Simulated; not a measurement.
Ionisation of neutral protactinium, [Rn] 5f2 6d1 7s2, to [Rn] 5f2 7s2 as the strength of local exchange is varied. All-electron calculation, Dirac Kohn-Sham, Slater X-alpha exchange (alpha = 2/3 is LDA exchange), no correlation, spin-unpolarised, spherical densities, finite nucleus; open shells are shared between the two j in proportion to 2j + 1; Fermi nuclear charge, rms radius 5.6995 fm. Program: a radial shooting solver on a logarithmic mesh with Libxc functionals.

alpha  E(Pa) (hartree)  exchange (hartree)  IE (eV)  -e of the level emptied (eV)  <r> of it (bohr)
0.63       -27238.5564           -420.4276    4.291                 1.255 (6d5/2)             3.636
0.667      -27263.2597           -445.5320    4.544                 1.442 (6d5/2)             3.561
0.679      -27271.2764           -453.6836    4.628                 1.505 (6d5/2)             3.537
0.688      -27277.2906           -459.8004    4.691                 1.553 (6d5/2)             3.520
0.782      -27340.1858           -523.8466    5.385                 2.094 (6d5/2)             3.353
0.942      -27447.5793           -633.5301    6.682                 3.150 (6d5/2)             3.120
0.985      -27476.5138           -663.1511    7.053                 3.460 (6d5/2)             3.066

NIST Atomic Spectra Database: 5.9 +/- 0.12 eV (semi-empirical). The Delta-SCF value meets it near alpha = 0.84. Spin polarisation and multiplet splitting are left out, so open shells lie too high by an amount that depends on their filling. Sharing an open shell by 2j + 1 raises it above the true ground level by a part of the spin-orbit splitting, which enters the differences from NIST.

Beside tabulated values, note that spin-unpolarised runs miss the spin-polarisation part of the exchange energy of open shells.

Time and hardware: 14 timed runs behind this took 0.17 to 0.19 s of wall time each (median 0.18 s), on one thread (processor not recorded).
